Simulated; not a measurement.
Results of a calculation; reference values are marked as such.
Species: Yb3+. Configuration: [Xe] 4f13. Level of theory: Dirac Kohn-Sham, PBE, spin-unpolarised, spherical densities, finite nucleus; open shells fill j = l - 1/2 first; Fermi nuclear charge, rms radius 5.3108 fm (a radial shooting solver on a logarithmic mesh with Libxc functionals).

Unscreened Slater integrals over Kohn-Sham orbitals (cm^-1). Large and small components are both included. Empty in this configuration: 5d3/2.

integral          value
F0(4f7/2,4f7/2)  277920
F2(4f7/2,4f7/2)  130150
F4(4f7/2,4f7/2)   81278
F6(4f7/2,4f7/2)   58369
F0(4f7/2,4f5/2)  280360
F2(4f7/2,4f5/2)  131410
F4(4f7/2,4f5/2)   82093
G2(4f7/2,4f5/2)  131020
G4(4f7/2,4f5/2)   81859
G6(4f7/2,4f5/2)   58796
F0(4f7/2,5p3/2)  168110
F2(4f7/2,5p3/2)   55461
G2(4f7/2,5p3/2)   28104
G4(4f7/2,5p3/2)   21719
F0(4f7/2,5p1/2)  178510
G4(4f7/2,5p1/2)   25707
F0(4f7/2,5d3/2)  125060
F2(4f7/2,5d3/2)   30507
G3(4f7/2,5d3/2)   11829
G5(4f7/2,5d3/2)  8915.1
F0(4f5/2,4f5/2)  282840
F2(4f5/2,4f5/2)  132730
F4(4f5/2,4f5/2)   82944
F0(4f5/2,5p3/2)  168670
F2(4f5/2,5p3/2)   54894
G2(4f5/2,5p3/2)   27232
G4(4f5/2,5p3/2)   21149
F0(4f5/2,5p1/2)  179160
G2(4f5/2,5p1/2)   32812
F0(4f5/2,5d3/2)  125310
F2(4f5/2,5d3/2)   30006
G1(4f5/2,5d3/2)   14346
G3(4f5/2,5d3/2)   11397
F0(5p3/2,5p3/2)  139070
F2(5p3/2,5p3/2)   74977
F0(5p3/2,5p1/2)  143950
G2(5p3/2,5p1/2)   76423
F0(5p3/2,5d3/2)  112710
F2(5p3/2,5d3/2)   54914
G1(5p3/2,5d3/2)   65517
G3(5p3/2,5d3/2)   40259
F0(5p1/2,5p1/2)  149580
F0(5p1/2,5d3/2)  114990
G1(5p1/2,5d3/2)   60611
F0(5d3/2,5d3/2)   97867
F2(5d3/2,5d3/2)   51067

Run time: the run behind this took 0.13 s (wall time) on one thread (processor not recorded).
